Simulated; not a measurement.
Values are calculated unless marked as measured or tabulated.
Fl, 114 electrons, occupied as [Rn] 5f14 6d10 7s2 7p2 (a chosen configuration; the ground configuration is not known).

Code: a radial shooting solver on a logarithmic mesh with Libxc functionals. Model: Dirac Kohn-Sham, SOGGA, spin-unpolarised, spherical densities, finite nucleus; open shells fill j = l - 1/2 first; Fermi nuclear charge, rms radius 6.1 fm (estimated from 0.836 A^(1/3) + 0.57 fm).

Energy parts (eV):
part                       energy
total                 -1353332.52
kinetic                1972452.72
electron-nucleus      -3785831.02
Hartree                 479566.94
exchange-correlation    -19521.16

Orbitals (lengths in bohr, moments of r in powers of bohr; r(max) is where P^2 peaks):
| orbital | occ. | eigenvalue (eV) | r(max) | <r> | <r^2> |
|---|---|---|---|---|---|
| 1s1/2 | 2 | -200855.3 | 0.005023 | 0.009490 | 0.0001323 |
| 2s1/2 | 2 | -41168.97 | 0.03343 | 0.03887 | 0.001870 |
| 2p1/2 | 2 | -40221.27 | 0.02144 | 0.02993 | 0.001188 |
| 2p3/2 | 4 | -28214.44 | 0.03385 | 0.04369 | 0.002335 |
| 3s1/2 | 2 | -11074.24 | 0.09664 | 0.1034 | 0.01243 |
| 3p1/2 | 2 | -10587.19 | 0.08754 | 0.09525 | 0.01078 |
| 3p3/2 | 4 | -7675.694 | 0.1115 | 0.1198 | 0.01675 |
| 3d3/2 | 4 | -6889.480 | 0.08411 | 0.1020 | 0.01223 |
| 3d5/2 | 6 | -6403.723 | 0.08990 | 0.1086 | 0.01373 |
| 4s1/2 | 2 | -3189.063 | 0.2143 | 0.2219 | 0.05588 |
| 4p1/2 | 2 | -2945.391 | 0.2081 | 0.2170 | 0.05392 |
| 4p3/2 | 4 | -2111.087 | 0.2518 | 0.2616 | 0.07784 |
| 4d3/2 | 4 | -1727.272 | 0.2378 | 0.2527 | 0.07361 |
| 4d5/2 | 6 | -1595.265 | 0.2488 | 0.2644 | 0.08033 |
| 4f5/2 | 6 | -1092.119 | 0.2028 | 0.2434 | 0.06833 |
| 4f7/2 | 8 | -1053.052 | 0.2074 | 0.2488 | 0.07125 |
| 5s1/2 | 2 | -840.3896 | 0.4259 | 0.4378 | 0.2147 |
| 5p1/2 | 2 | -729.5944 | 0.4286 | 0.4436 | 0.2214 |
| 5p3/2 | 4 | -487.4314 | 0.5101 | 0.5303 | 0.3157 |
| 5d3/2 | 4 | -324.8737 | 0.5255 | 0.5584 | 0.3533 |
| 5d5/2 | 6 | -291.0374 | 0.5480 | 0.5838 | 0.3858 |
| 6s1/2 | 2 | -157.9160 | 0.8380 | 0.8861 | 0.8745 |
| 6p1/2 | 2 | -116.8180 | 0.8755 | 0.9398 | 0.9877 |
| 5f5/2 | 6 | -98.2275 | 0.5841 | 0.6668 | 0.5153 |
| 5f7/2 | 8 | -90.8538 | 0.5962 | 0.6826 | 0.5402 |
| 6p3/2 | 4 | -64.2088 | 1.067 | 1.167 | 1.526 |
| 6d3/2 | 4 | -16.9807 | 1.258 | 1.497 | 2.579 |
| 7s1/2 | 2 | -13.1332 | 1.907 | 2.211 | 5.526 |
| 6d5/2 | 6 | -12.7117 | 1.335 | 1.618 | 3.031 |
| 7p1/2 | 2 | -4.8455 | 2.248 | 2.806 | 9.145 |
| 7p3/2 | 0 | -1.2704 | 3.243 | 4.423 | 23.45 |

The highest occupied level is 7p1/2 at -4.845 eV. Summed over all electrons, <r^2> = 83.49 bohr^2, which gives a Langevin (diamagnetic) susceptibility term of -66.1 x 10^-6 cm^3/mol.

Time and hardware: the run behind this took 0.25 s of wall time on one thread (processor not recorded).
